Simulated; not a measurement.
# Ligand exchange: C4H11N + C3H9BS → C4H10S + C3H10BN

Gas-phase species: C4H11N (tert-butylamine) `CC(C)(C)N`, singlet; C3H9BS `CC(C)BS`, singlet; C4H10S (2-methyl-2-propanethiol) `CC(C)(C)S`, singlet; C3H10BN `CC(C)BN`, singlet. The partners trade NH2 for SH: C–NH2 and B–SH bonds give way to C–SH and B–NH2.

Shapes, held fixed at every level: PBE0-D4/def2-TZVP. Flexible molecules stand in one conformer, not always the lowest. Programs: an electronic-structure code. The zero-point and thermal change to 298 K, harmonic and unscaled (PBE0-D4/def2-TZVP), is +0.2 kJ/mol.

| level | kind | ΔH(298 K) (kJ/mol) | less CCSD(T)/CBS estimate |
| --- | --- | --- | --- |
| HF/def2-SVP | Hartree–Fock | -53.4 | +6.0 |
| B3LYP-D4/def2-TZVPP | global hybrid | -61.4 | -2.0 |
| BHLYP-D4/def2-TZVPP | global hybrid | -61.5 | -2.1 |
| PBE0-D4/def2-TZVPP | global hybrid | -57.0 | +2.4 |
| wB97M-V/def2-TZVPP | range-separated hybrid | -61.1 | -1.7 |
| B2PLYP/def2-TZVPP | double hybrid | -60.2 | -0.8 |
| CCSD(T)/def2-SVP | coupled cluster or CI | -53.4 | +6.0 |
| CCSD(T)/CBS estimate | coupled cluster or CI | -59.4 | 0.0 |

The highest level, CCSD(T)/CBS estimate, gives ΔH(298 K) = -59.4 kJ/mol; the levels span -61.5 to -53.4. The column of differences is taken from that level and isn't an error. No measured value is set beside it here. The CBS estimate extrapolates MP2 from def2-TZVPP and def2-QZVPP and adds CCSD(T) − MP2 in the triple-zeta set, cores frozen.

Cost: 36 timed runs behind this (inputs of 14 to 16 atoms) needed 3.3 s to 14 min of wall time each (median 11 s), on 4 threads of Arm Neoverse V1 or Intel Xeon (where recorded). Among them: PBE0-D4/def2-TZVPP single point (4 runs), 3.3 to 6.5 s each; CCSD(T)/def2-TZVPP single point (4 runs), 4.4 to 14 min each. This isn't a like-for-like benchmark. Some hosts were shared with other jobs. The program was a development build.
